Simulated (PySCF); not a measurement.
The PySCF input:
```python
from pyscf import gto, scf, mcscf
import numpy

mol = gto.M(
    atom='''
C    -0.55105503    1.21127971    0.55105219
C    -0.01665718    0.10649214   -0.35677557
C     1.41672569   -0.25882784    0.02037526
N    -0.85419502   -1.07464949   -0.19035718
H     0.08110938    2.09312036    0.48919171
H    -0.57125383    0.85838895    1.57848389
H    -1.56244281    1.48852622    0.26115788
H    -0.01983257    0.47906027   -1.40065685
H     1.80377599   -1.02633918   -0.64665397
H     1.43777943   -0.64253792    1.03668185
H     2.06111231    0.61388174   -0.04478134
H    -0.53013327   -1.82750065   -0.78764755
H    -1.81483042   -0.86771740   -0.44118662
''',
    basis='6-31g',
    verbose=4,
)

mf = scf.RHF(mol)
mf.kernel()
mc = mcscf.CASSCF(mf, 5, 4)
mc.fix_spin_(ss=0.0)
mc = mc.state_average_([0.5, 0.5])
mc.kernel()
```

Task: What is the computed SCF-reference HOMO-LUMO gap (SA2-CASSCF(4,5)/6-31G (PySCF))?

Result: 16.04 eV

Task: Give the number of basis functions at the level SA2-CASSCF(4,5)/6-31G.

Result: 54

Task: Predict the SCF-reference Mulliken (on the basis functions themselves) charges in atom order from SA2-CASSCF(4,5)/6-31G.

Result: C1 -0.43, C2 -0.01, C3 -0.43, N4 -0.80, H5 0.15, H6 0.17, H7 0.14, H8 0.13, H9 0.14, H10 0.17, H11 0.15, H12 0.30, H13 0.30
